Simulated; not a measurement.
The gradient vanishes at this geometry of SiCH2 (point group C∞v).

```xyz
4

Si     0.0000     0.0000    -0.7040
C      0.0000     0.0000     0.8984
H      0.0000     0.0000    -2.1654
H      0.0000     0.0000     1.9710
```
Charge 0, spin multiplicity 1.

Is this stationary point a minimum or a saddle point for frozen-core CCSD(T)/def2-TZVP, restricted? Give the evidence from the Hessian.

Saddle of order 2, 492i, 492i cm⁻¹. Vibrational wavenumbers (cm⁻¹): 492i, 492i, 625, 625, 1219, 2361, 3357. The lowest imaginary mode moves mainly H3, H4. Stepping along it and relaxing lowers the energy by 33.13 kJ/mol: the network is kept, and the end is a trans-bent chain H–Si–C–H, SMILES C#[SiH] (that point against this one: C–Si 1.66 against 1.60 Å; sorted bond angles differing by up to 55°), and the point group is then Cs (minimum). Another start of this set ends 147.4 kJ/mol lower than the final point (C=[Si]; C2v). The log notes that the restricted HF determinant, a minimum among restricted ones, is lowered by spin polarisation, as is common in HF with low-lying triplets, stretched bonds or diradicals. The multiplicity was held at 1; other spin states were not compared, and one may lie lower. At the end point: The T1 diagnostic is 0.059, a warning sign for a single-reference method.
